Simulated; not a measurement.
`C[O][Y]([NH2])[O]C` + CH₄ → `C[O][Y]([CH3])[O]C` + NH₃  (formal exchange of groups at a Y–N bond)

Program: an electronic-structure code. Geometries: PBE0-D4/def2-TZVP. ΔE: electronic, gas phase. CCSD(T)/CBS adds triple-zeta CCSD(T) − MP2 to the extrapolated MP2 energy (def2 sets, frozen cores). This one scheme is used for every species. Functionals use def2-TZVPP. def2 core potentials past Kr. For Y outer-core shells are correlated without core-valence functions, which leaves a few kJ/mol of doubt a bond. Each species was taken in one conformer, which may not be the lowest.

`C[O][Y]([NH2])[O]C`:

```xyz
14

C     2.060    0.433   -2.361
O     1.296    0.470   -1.207
Y     0.107    0.415    0.439
N     0.492    1.871    1.979
O    -1.413   -0.892    0.764
C    -2.426   -1.829    0.884
H     2.410   -0.585   -2.581
H     1.488    0.776   -3.233
H     2.947    1.076   -2.276
H    -0.006    1.976    2.855
H     1.206    2.590    1.975
H    -2.497   -2.467   -0.008
H    -3.403   -1.346    1.022
H    -2.262   -2.486    1.748
```

CH₄:

Cartesian coordinates in Å:
```
C 0.000 0.000 0.000
H 0.113 -0.675 0.848
H 0.629 -0.341 -0.822
H 0.300 1.006 0.293
H -1.042 0.010 -0.319
```

`C[O][Y]([CH3])[O]C`:

```xyz
15

C     0.929    2.662    1.474
O     0.739    1.355    1.056
Y     0.302   -0.471    0.314
C     2.067   -1.505   -0.903
O    -1.556   -1.015   -0.258
C    -2.860   -1.229   -0.675
H     0.114    3.315    1.136
H     1.869    3.073    1.085
H     0.969    2.726    2.570
H     1.916   -2.579   -1.075
H     2.164   -1.057   -1.903
H     3.053   -1.394   -0.433
H    -3.524   -0.413   -0.362
H    -2.920   -1.306   -1.769
H    -3.261   -2.162   -0.258
```

NH₃:

Cartesian coordinates in Å:
```
N -0.218 -0.031 0.176
H 0.366 0.753 0.438
H 0.375 -0.852 0.163
H -0.522 0.130 -0.776
```

```csv
level,ΔE (kJ/mol)
PBE-D4,122.5
HF/def2-QZVPP,130.0
```

Q: What does CCSD(T)/CBS give? (Best estimate.)

A: Computed: +124.0 kJ/mol. The listed levels differ from it by -1.5, 6.0 kJ/mol.

Largest T1 diagnostic among the species: 0.014.

CCSD(T)/CBS has its own doubt, a few kJ/mol and more with outer-core shells, so smaller differences from it don't rank the levels.

Wall-clock times of runs on species here (4 to 15 atoms): PBE0-D4/def2-TZVPP single point (4 runs), 0.25 to 2 s each on 2 threads, plus one NVIDIA H100 GPU for 2 of the runs; MP2/def2-QZVPP single point (2 runs), 3.5 s each on one NVIDIA H100 GPU, with 2 threads; CCSD(T)/def2-TZVPP single point (4 runs), 0.55 to 8.5 s each on 2 threads, plus one NVIDIA H100 GPU for 2 of the runs; PBE0-D4/def2-TZVP relaxation (4 runs), 0.85 to 64 s each on 2 threads, plus one NVIDIA H100 GPU for 2 of the runs. The processor was AMD EPYC 7R13 (where recorded). Some hosts and some GPUs were shared, so the times are rough. The program was a development build.
